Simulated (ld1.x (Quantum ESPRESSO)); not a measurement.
Pseudopotential generation for americium (Am): TM, LDA (PZ), scalar-relativistic.

ld1.x (Quantum ESPRESSO) 7.5 input, shortened:

```
&input
   title='Am', zed=95., rel=1, dft='PZ', iswitch=3,
   config='[Rn] 5f6 6d1 7s2 7p0'
 /
 &inputp
   pseudotype=2, tm=.true., lloc=-2, rcloc=2.30,
   nlcc=.false.
 /
4
6S  1  0   2.00   0.00  1.90  1.90  0.0
6P  2  1   6.00   0.00  2.05  2.05  0.0
6D  3  2   1.00   0.00  2.60  2.60  0.0
5F  4  3   6.00   0.00  1.40  1.40  0.0
 &test
   configts(1)='5f6 6s2 6p6 6d1 7s2 7p0'
 /
```

Occupied shells without a wave of their own: 7s. They enter only through the test configuration that unscreens the potential.

(1) Is a potential produced?

Answers

(1) No. ld1.x (Quantum ESPRESSO) 7.5 stopped with "run_pseudo: Errors in PS-KS equation": the pseudo-atom solver did not find the valence states with the expected number of nodes, which is the usual sign of a ghost state. Before that it printed "Warning: n=4, l=3 expected 0 nodes, found 1".

The calculation behind this lasted 0.86 s of wall time on one thread (processor not recorded).
